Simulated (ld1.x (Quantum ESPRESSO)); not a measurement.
Varying the TM potential for Po

Base potential:

polonium, norm-conserving Troullier–Martins (Kleinman–Bylander form), made with ld1.x (Quantum ESPRESSO) 7.5 (LDA (PZ), non-relativistic). Core [Xe] 4f14 5d10, reference 6s1.75 6p4.25. Waves: 6p (bound): rc 2.20 bohr; 6s (bound): rc 1.90 bohr. Local part: the s channel. Core correction: none.

Cutoffs, loose and tight: the cutoffs (Ry, on a coarse ladder) from which the occupation-weighted sum of valence levels, in a spherical-Bessel basis at the reference potential, stays within 10 and 1 mRy of its value at 400 Ry. They do not see the model core or the augmentation charge, which bear on the density cutoff. Test errors are all-electron minus pseudo excitation energies from the reference, over the configurations 6s2 6p4; 6s2 6p3; 6s2 6p2; 6s2 6p0; 6s2 6p3.5; 6s2 6p1; 6s2 6p4.3 (two spin-polarised tests are not counted in the largest error). A dash means not determined; rows that change the core or the reference have their own tests.

A true bound ghost makes a file unfit for plane-wave use even where its test errors are small: the radial tests pick states by their node count and pass the ghost by.

| change | outcome | cutoff, loose | cutoff, tight | bound ghosts | largest test error (meV) |
| --- | --- | --- | --- | --- | --- |
| base | generated | 21 Ry | 45 Ry | none | +277 |
| wave 6s (bound): rc 1.90 bohr becomes 6s (bound): rc 1.46 bohr | generated | 100 Ry | 180 Ry | p, s (extra level of the local part) | +802 |
| wave 6s (bound): rc 1.90 bohr becomes 6s (bound): rc 2.18 bohr | generated | 21 Ry | 35 Ry | none | +267 |
| wave 6s (bound): rc 1.90 bohr becomes 6s (bound): rc 2.40 bohr | generated | 21 Ry | 35 Ry | none | +289 |
| wave 6s (bound): rc 1.90 bohr becomes 6s (bound): rc 2.86 bohr | generated | 15 Ry | 30 Ry | none | +444 |

(1) What comes out with this change to the base: wave 6s (bound): rc 1.90 bohr becomes 6s (bound): rc 2.66 bohr?

(2) What comes out with this change to the base: wave 6s (bound): rc 1.90 bohr becomes 6s (bound): rc 1.28 bohr?

(3) What comes out with this change to the base: wave 6s (bound): rc 1.90 bohr becomes 6s (bound): rc 1.74 bohr?

Answers

(1) outcome: generated; cutoff, loose: 18 Ry; cutoff, tight: 30 Ry; bound ghosts: none; largest test error (meV): +356.

(2) outcome: generated; cutoff, loose: 180 Ry; cutoff, tight: over 300 Ry; bound ghosts: p, s (extra level of the local part); largest test error (meV): -594.

(3) outcome: generated; cutoff, loose: 40 Ry; cutoff, tight: 80 Ry; bound ghosts: none; largest test error (meV): +324.

Reading the sweep of the s radius (base included, trends over the rows without a ghost): The loose cutoff falls from 40 Ry at 1.74 to 15 Ry at 2.86 bohr. A larger radius leaves more room for a smooth pseudo-wave, so fewer plane waves are needed; a smaller one forces it to follow the all-electron wave where it bends sharply. The median size of the test errors (rows with all tests solved) rises from 5.3 meV at 1.74 to 9.1 meV at 2.86 bohr, with one reversal. More of the atom is replaced by a form fitted at one configuration, so other configurations suffer as the radius grows. Bound ghosts are found at 1.28, 1.46 bohr.

Timing: 8 timed runs behind this needed 1.4 to 2.3 s of wall time each (median 1.5 s), on one thread (processor not recorded).
